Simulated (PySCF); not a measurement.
**Spinor energies of Bh⁹⁷⁺ (bohrium, charge +97)**

Start: [Ne]. Calculated with PySCF 2.14 in an uncontracted even-tempered set (16 s from 110 bohr⁻², ratio 2.4; 14 p from 140 bohr⁻², ratio 2.4; 5 d from 480 bohr⁻², ratio 2.6; 4 f from 710 bohr⁻², ratio 2.6): generalised Hartree-Fock with the X2C-1e Hamiltonian and a Gaussian nucleus; one run each with spin-orbit coupling (SO) switched off, then screened by Boettger's factors.

```tsv
spinor shell	electrons	ε, spin-free (eV)	ε, screened SO (eV)	weight of nominal j (screened SO)	rms radius, screened SO (bohr)
1s1/2	2	-181558.1	-181393.9	1.000	0.0118
2s1/2	2	-44778.9	-44736.4	1.000	0.0477
2p1/2	2	-37259.5	-43865.2	1.000	0.0392
2p3/2	4	-37259.5	-35260.9	1.000	0.0503
```

```tsv
quantity	spin-free	screened SO
E (hartree)	-25986.96015	-26184.27276
M_J	0	0
⟨J²⟩	0.000	0.000
⟨L²⟩	0.000	0.212
⟨S²⟩	0.000	0.212
```

Breit and QED terms are absent; they matter most for the inner s and p1/2 levels.

Densities and radii are taken from the X2C orbitals without a picture-change correction, which distorts them close to the nucleus.

Without spin-orbit coupling the j labels of p, d and f shells carry no meaning; the spin-free column gives the mean over the occupied spinors of each nl shell.
